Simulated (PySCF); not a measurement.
Spectra and structures to be paired. The calculation used TDDFT CAM-B3LYP/def2-SVPD, vertical, gas phase, core orbitals frozen in the response in PySCF 2.14.0, density-fitted response routines. Geometries: PBE0-D3(BJ)/def2-SVP; one conformer of each isolated species. Triplets are in the Tamm–Dancoff approximation. Relativistic effects are left out although some hold elements past zinc.

A. `F[Si]1(O[SiH3])CCCC1`
B. `C=Cc1nn[nH]c1C(C)C`
C. `O=CC1=CCCC1`
D. `C/C=C\CCNC(C)=O`
E. `C(CC(=[Se])C)C#C`

Lowest singlet levels (six at most, fewer where fewer were computed) with oscillator strengths:

1. 214 nm (f 0.001); 189 nm (f 0.026); 180 nm (f 0.013); 176 nm (f 0.430); 175 nm (f 0.022); 173 nm (f 0.240); T1 4.28 eV
2. 221 nm (f 0.353); 219 nm (f 0.009); 206 nm (f 0.289); 198 nm (f 0.000 summed over 2 states); 185 nm (f 0.004); 170 nm (f 0.026); T1 3.55 eV
3. 569 nm (f 0.000); 255 nm (f 0.236); 222 nm (f 0.012); 215 nm (f 0.003); 214 nm (f 0.097); 212 nm (f 0.003); T1 1.78 eV
4. 170 nm (f 0.005); 160 nm (f 0.009); 158 nm (f 0.007); 158 nm (f 0.002); 152 nm (f 0.002); 146 nm (f 0.028)
5. 319 nm (f 0.000); 222 nm (f 0.350); 174 nm (f 0.002); 170 nm (f 0.000); 167 nm (f 0.021); 164 nm (f 0.002)

Task: Match each spectrum to its molecule.

Result: 1 = D, 2 = B, 3 = E, 4 = A, 5 = C.
- A: S1 at 7.28 eV, HOMO→LUMO (82%); Löwdin shares by element: HOMO carbon 41% or more, silicon 16% or more, oxygen 13% (atoms not listed hold the other 31%); LUMO silicon 43%, oxygen 9%, hydrogen 8% or more (atoms not listed hold the other 40%); HOMO -9.25 and LUMO 0.89 eV.
- B: S1 at 5.62 eV, HOMO→LUMO (83%), HOMO→LUMO+2 (13%); Löwdin shares by element: HOMO carbon 70% or more (atoms not listed hold the other 30%); LUMO carbon 70% or more (atoms not listed hold the other 29%); HOMO -7.76 and LUMO 0.59 eV.
- C: S1 at 3.88 eV, HOMO-1→LUMO (87%); Löwdin shares by element: HOMO carbon 58% or more, oxygen 12% (atoms not listed hold the other 30%); LUMO carbon 62% or more, oxygen 23% (atoms not listed hold the other 15%); HOMO -8.79 and LUMO -0.53 eV.
- D: S1 at 5.79 eV, HOMO-1→LUMO+3 (64%), HOMO-1→LUMO+5 (10%); Löwdin shares by element: HOMO carbon 42% or more, nitrogen 14%, oxygen 10% (atoms not listed hold the other 35%); LUMO carbon 30% or more, hydrogen 12% or more (atoms not listed hold the other 58%); HOMO -8.39 and LUMO 0.99 eV.
- E: S1 at 2.18 eV, HOMO→LUMO (99%); Löwdin shares by element: HOMO selenium 78%, carbon 11% or more; LUMO carbon 48% or more, selenium 40%; HOMO -7.38 and LUMO -1.21 eV.

Run times: 5 timed runs behind this (TDDFT CAM-B3LYP/def2-SVPD; inputs of 15 to 22 atoms) took 32 s to 10 min of wall time each (median 3.9 min), on one thread of AMD EPYC 9R14 or Arm Neoverse V1 (where recorded). Some hosts were shared with other jobs, which can slow a run.
